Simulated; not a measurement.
Reaction (formal exchange of groups at a C–C bond): `CC[CH2][SbH2]` + `OC(O)=CCl` → `CC(Cl)=C(O)O` + `C[CH2][SbH2]`

Computed with an electronic-structure code on PBE0-D4/def2-TZVP structures; ΔE is electronic, products minus reactants. CBS: MP2 limit from def2 TZ/QZ plus the TZ coupled-cluster correction, frozen cores. DFT in def2-TZVPP. B3LYP here is the variant with VWN-RPA as its local correlation; programs differ in this. Elements past krypton have def2 core potentials. For Sb outer-core shells are correlated without core-valence functions, which leaves a few kJ/mol of doubt a bond. Each species was taken in one conformer, which may not be the lowest.

```json
{"level": "PBE-D4", "ΔE (kJ/mol)": "4.8", "difference from CCSD(T)/CBS": "-1.8"}
{"level": "r2SCAN-D4", "ΔE (kJ/mol)": "5.5", "difference from CCSD(T)/CBS": "-1.1"}
{"level": "PBE0-D4", "ΔE (kJ/mol)": "6.2", "difference from CCSD(T)/CBS": "-0.4"}
{"level": "B3LYP-D4", "ΔE (kJ/mol)": "5.3", "difference from CCSD(T)/CBS": "-1.3"}
{"level": "ωB97X-V", "ΔE (kJ/mol)": "7.2", "difference from CCSD(T)/CBS": "0.6"}
{"level": "ωB97M-V", "ΔE (kJ/mol)": "7.4", "difference from CCSD(T)/CBS": "0.8"}
{"level": "B2PLYP", "ΔE (kJ/mol)": "6.8", "difference from CCSD(T)/CBS": "0.2"}
{"level": "PBE", "ΔE (kJ/mol)": "5.8", "difference from CCSD(T)/CBS": "-0.8"}
{"level": "r2SCAN", "ΔE (kJ/mol)": "5.7", "difference from CCSD(T)/CBS": "-0.9"}
{"level": "PBE0", "ΔE (kJ/mol)": "7.0", "difference from CCSD(T)/CBS": "0.4"}
{"level": "B3LYP", "ΔE (kJ/mol)": "7.0", "difference from CCSD(T)/CBS": "0.4"}
{"level": "HF/def2-TZVPP", "ΔE (kJ/mol)": "11.4", "difference from CCSD(T)/CBS": "4.8"}
{"level": "MP2/def2-TZVPP", "ΔE (kJ/mol)": "5.9", "difference from CCSD(T)/CBS": "-0.7"}
{"level": "SCS-MP2/def2-TZVPP", "ΔE (kJ/mol)": "6.4", "difference from CCSD(T)/CBS": "-0.2"}
{"level": "CCSD/def2-TZVPP", "ΔE (kJ/mol)": "7.9", "difference from CCSD(T)/CBS": "1.3"}
{"level": "CCSD(T)/def2-TZVPP", "ΔE (kJ/mol)": "7.1", "difference from CCSD(T)/CBS": "0.5"}
{"level": "HF/def2-QZVPP", "ΔE (kJ/mol)": "11.4", "difference from CCSD(T)/CBS": "4.8"}
{"level": "MP2/def2-QZVPP", "ΔE (kJ/mol)": "5.6", "difference from CCSD(T)/CBS": "-1.0"}
{"level": "SCS-MP2/def2-QZVPP", "ΔE (kJ/mol)": "6.2", "difference from CCSD(T)/CBS": "-0.4"}
{"level": "HF/CBS(def2)", "ΔE (kJ/mol)": "11.4", "difference from CCSD(T)/CBS": "4.8"}
{"level": "MP2/CBS(def2)", "ΔE (kJ/mol)": "5.3", "difference from CCSD(T)/CBS": "-1.3"}
{"level": "CCSD/CBS(def2)", "ΔE (kJ/mol)": "7.4", "difference from CCSD(T)/CBS": "0.8"}
{"level": "CCSD(T)/CBS", "ΔE (kJ/mol)": "6.6", "difference from CCSD(T)/CBS": "0"}
```

Largest T1 diagnostic among the species: 0.012.

In def2-TZVPP, CCSD(T) changes the Hartree–Fock value by −4.3 kJ/mol (the triples alone add −0.8 kJ/mol) and MP2 changes it by −5.6 kJ/mol.

CCSD(T)/CBS has its own doubt, a few kJ/mol and more with outer-core shells, so smaller differences from it don't rank the levels.

Wall times of runs on species here (8 to 13 atoms): PBE-D4/def2-TZVPP single point (4 runs), 1.7 to 3.6 s each; r2SCAN-D4/def2-TZVPP single point (4 runs), 2.6 to 6.5 s each; wB97X-V/def2-TZVPP single point (4 runs), 4.1 to 12 s each; wB97M-V/def2-TZVPP single point (4 runs), 6 to 17 s each; PBE0-D4/def2-TZVP relaxation (4 runs), 15 to 29 s each; PBE0-D4/def2-TZVP vibrational analysis (3 runs), 2.1 to 3 min each. They ran on 2 to 4 threads of various Arm Neoverse and Intel Xeon processors (where recorded). Some hosts were shared with other jobs. The program was a development build.
